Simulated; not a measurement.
Results of a calculation; reference values are marked as such.
Species: the osmium ion Os2+. Configuration: [Xe] 4f14 5d6.

Level of theory: Dirac Kohn-Sham, LDA (Slater exchange, Perdew-Wang correlation), spin-unpolarised, spherical densities, finite nucleus; open shells are shared between the two j in proportion to 2j + 1; Fermi nuclear charge, rms radius 5.4126 fm (a radial shooting solver on a logarithmic mesh with Libxc functionals).

Energy parts (hartree):
part                       energy
total                 -17267.7487
kinetic                19585.1554
electron-nucleus      -43219.3562
Hartree                 6696.8429
exchange-correlation    -330.3907

Orbitals (lengths in bohr, moments of r in powers of bohr; r(max) is where P^2 peaks):
[
 {"orbital": "1s1/2", "occ.": "2", "eigenvalue (hartree)": "-2708.132", "<r^4>": "5.138e-07", "<r>": "0.01775", "r(max)": "0.01104", "<r^2>": "0.0004342"},
 {"orbital": "2s1/2", "occ.": "2", "eigenvalue (hartree)": "-471.9123", "<r^4>": "0.00007603", "<r>": "0.07431", "r(max)": "0.06365", "<r^2>": "0.006593"},
 {"orbital": "2p1/2", "occ.": "2", "eigenvalue (hartree)": "-452.1096", "<r^4>": "0.00004549", "<r>": "0.06132", "r(max)": "0.04711", "<r^2>": "0.004687"},
 {"orbital": "2p3/2", "occ.": "4", "eigenvalue (hartree)": "-395.9021", "<r^4>": "0.00006785", "<r>": "0.06951", "r(max)": "0.05416", "<r^2>": "0.005882"},
 {"orbital": "3s1/2", "occ.": "2", "eigenvalue (hartree)": "-110.2838", "<r^4>": "0.002793", "<r>": "0.1936", "r(max)": "0.1792", "<r^2>": "0.04298"},
 {"orbital": "3p1/2", "occ.": "2", "eigenvalue (hartree)": "-101.3763", "<r^4>": "0.002450", "<r>": "0.1836", "r(max)": "0.1675", "<r^2>": "0.03930"},
 {"orbital": "3p3/2", "occ.": "4", "eigenvalue (hartree)": "-89.12251", "<r^4>": "0.003292", "<r>": "0.1987", "r(max)": "0.1819", "<r^2>": "0.04583"},
 {"orbital": "3d3/2", "occ.": "4", "eigenvalue (hartree)": "-74.10043", "<r^4>": "0.002212", "<r>": "0.1735", "r(max)": "0.1420", "<r^2>": "0.03535"},
 {"orbital": "3d5/2", "occ.": "6", "eigenvalue (hartree)": "-71.44357", "<r^4>": "0.002420", "<r>": "0.1781", "r(max)": "0.1460", "<r^2>": "0.03713"},
 {"orbital": "4s1/2", "occ.": "2", "eigenvalue (hartree)": "-23.74653", "<r^4>": "0.06459", "<r>": "0.4320", "r(max)": "0.4055", "<r^2>": "0.2110"},
 {"orbital": "4p1/2", "occ.": "2", "eigenvalue (hartree)": "-20.00466", "<r^4>": "0.06982", "<r>": "0.4358", "r(max)": "0.4043", "<r^2>": "0.2164"},
 {"orbital": "4p3/2", "occ.": "4", "eigenvalue (hartree)": "-17.11729", "<r^4>": "0.09379", "<r>": "0.4697", "r(max)": "0.4346", "<r^2>": "0.2510"},
 {"orbital": "4d3/2", "occ.": "4", "eigenvalue (hartree)": "-10.95355", "<r^4>": "0.1170", "<r>": "0.4827", "r(max)": "0.4295", "<r^2>": "0.2700"},
 {"orbital": "4d5/2", "occ.": "6", "eigenvalue (hartree)": "-10.41861", "<r^4>": "0.1283", "<r>": "0.4941", "r(max)": "0.4390", "<r^2>": "0.2827"},
 {"orbital": "4f5/2", "occ.": "6", "eigenvalue (hartree)": "-2.60822", "<r^4>": "0.3126", "<r>": "0.5525", "r(max)": "0.4025", "<r^2>": "0.3765"},
 {"orbital": "4f7/2", "occ.": "8", "eigenvalue (hartree)": "-2.50496", "<r^4>": "0.3338", "<r>": "0.5607", "r(max)": "0.4073", "<r^2>": "0.3881"},
 {"orbital": "5s1/2", "occ.": "2", "eigenvalue (hartree)": "-3.99883", "<r^4>": "1.897", "<r>": "1.006", "r(max)": "0.9138", "<r^2>": "1.138"},
 {"orbital": "5p1/2", "occ.": "2", "eigenvalue (hartree)": "-2.83964", "<r^4>": "2.834", "<r>": "1.098", "r(max)": "0.9731", "<r^2>": "1.365"},
 {"orbital": "5p3/2", "occ.": "4", "eigenvalue (hartree)": "-2.38515", "<r^4>": "4.057", "<r>": "1.199", "r(max)": "1.056", "<r^2>": "1.629"},
 {"orbital": "5d3/2", "occ.": "2.4", "eigenvalue (hartree)": "-0.87897", "<r^4>": "18.77", "<r>": "1.667", "r(max)": "1.326", "<r^2>": "3.256"},
 {"orbital": "5d5/2", "occ.": "3.6", "eigenvalue (hartree)": "-0.83664", "<r^4>": "21.45", "<r>": "1.723", "r(max)": "1.368", "<r^2>": "3.480"}
]

The highest occupied level is 5d5/2 at -22.766 eV. The density falls to 0.001 e/bohr^3 at r = 3.67 bohr. For comparison, the ionisation energy in NIST's Atomic Spectra Database is 25 eV (theoretical). In exact Kohn-Sham theory the highest level is minus the ionisation energy, but local and semilocal functionals leave it too shallow, through self-interaction and a potential that decays too fast; potentials with the right tail come closer.

Run on one thread of a shared host, so times are rough (Arm Neoverse V2): 0.16 s of CPU time, 0.16 s wall, 16 iterations on 2254 mesh points.

Beside tabulated values, note that spin-unpolarised runs miss the spin-polarisation part of the exchange energy of open shells.
